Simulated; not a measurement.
Ir4+, 73 electrons, occupied as [Kr] 4d10 4f14 5s2 5p5.75 5d5.25 (fractional occupations, a model configuration). Method: scalar-relativistic Kohn-Sham, exchange-only PBE, spin-polarised, spherical densities, point nucleus; open shells are filled with parallel spins first (spin-orbit coupling, left out, can overturn this in heavy ions); computed with a radial shooting solver on a logarithmic mesh with Libxc functionals.

Normalised radial functions P(r) = r R(r), r in bohr:

r         5s down    6s up
0.001015   0.0774   0.0326
0.001365   0.0958   0.0403
0.001835   0.1172   0.0493
0.002467   0.1411   0.0594
0.003317   0.1661   0.0699
0.00446    0.1893   0.0796
0.005996   0.2058   0.0866
0.008062   0.2077   0.0874
0.01084    0.1846   0.0776
0.01457    0.1248   0.0524
0.01959    0.0211   0.0088
0.02634   -0.1188  -0.0501
0.03541   -0.2586  -0.1088
0.04761   -0.3251  -0.1366
0.06402   -0.2312  -0.0967
0.08607    0.0485   0.0214
0.1157     0.3737   0.1577
0.1556     0.4399   0.1830
0.2092     0.0448   0.0131
0.2812    -0.5304  -0.2265
0.3751    -0.6254  -0.2479
0.5043     0.0363   0.0562
0.678      0.9071   0.3935
0.9115     1.2186   0.3494
1.226      0.8734  -0.1285
1.648      0.3741  -0.6492
2.215      0.0934  -0.7901
2.978      0.0120  -0.5331
4.004      0.0006  -0.2010
5.384      0.0000  -0.0372
7.238      0.0000  -0.0028

5s down: eigenvalue -141.83 eV, 4 radial nodes at r = 0.0206, 0.0825, 0.214, 0.498 bohr, <r> = 0.966 bohr, 90 % of the charge inside 1.38 bohr. 6s up (empty): eigenvalue -42.843 eV, 5 radial nodes at r = 0.0206, 0.0823, 0.212, 0.483, 1.15 bohr, <r> = 2.26 bohr, 90 % of the charge inside 3.20 bohr.

The run behind this needed 0.43 s of wall time on one thread (processor not recorded).
